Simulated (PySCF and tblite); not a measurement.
Values are calculated unless marked as measured or tabulated.
C6H11Br, numbered as in [Br:1][CH:2]1[CH2:3][CH2:4][CH2:5][CH2:6][CH2:7]1. The ensemble was built from 150 distance-geometry starts (ETKDG and KDG, MMFF94s, GFN2-xTB) and rests on GFN2-xTB geometries. Free energies are TPSS-D3(BJ)/def2-SVP (IEF-PCM, acetone) single points with GFN2-xTB rigid-rotor and vibrational terms (modes under about 100 cm⁻¹ blended into free rotors). Symmetry numbers and mirror images are counted. Conformers within 2.5 kcal/mol (GFN2-xTB free energy) were kept, 4 at most. GIAO shieldings: PW91/pcSseg-1 (IEF-PCM, acetone). Shifts are against TMS (¹H), TMS (¹³C) at the same level. Programs: PySCF with density fitting and tblite.

The 6-ring runs over atoms 2–3–4–5–6–7.

```csv
conformer,shape,point group,mirror pair,ΔE(DFT),Δ(G−E) at 350 K,δ H2 (ppm)
1,6-ring chair (all substituents equatorial),Cs,no,0.00,0.00,4.40
2,6-ring chair (Br1 axial),Cs,no,0.22,0.25,5.15
```

Energies in kcal/mol; the thermal term leaves out symmetry numbers and mirror images.

Work out the weights at 350 K and the ¹H shift of H2 under fast exchange.

RT = 0.696 kcal/mol. Each conformer gets RT ln(σ/g), with σ the rotational symmetry number and g = 2 for a mirror pair: 1: σ = 1, g = 1, G = 0.00 + 0.00 + 0.00 = 0.00, 0.00 above the lowest, exp(−ΔG/RT) = 1.000; 2: σ = 1, g = 1, G = 0.22 + 0.25 + 0.00 = 0.46, 0.46 above the lowest, exp(−ΔG/RT) = 0.514. The sum is 1.514, so the weights are 66.0, 34.0 %. The averaged shift is 4.66 ppm. At 298.15 K it is 4.65 ppm. At 298.15 K the leading conformer alone gives 4.40 ppm and bare DFT energies give 4.71 ppm.

Spin–orbit effects of the heavy atoms on shieldings are missing.

The run behind this (18 atoms in its input) took 1.7 min on one thread of Arm Neoverse V2. The host was shared with other jobs.
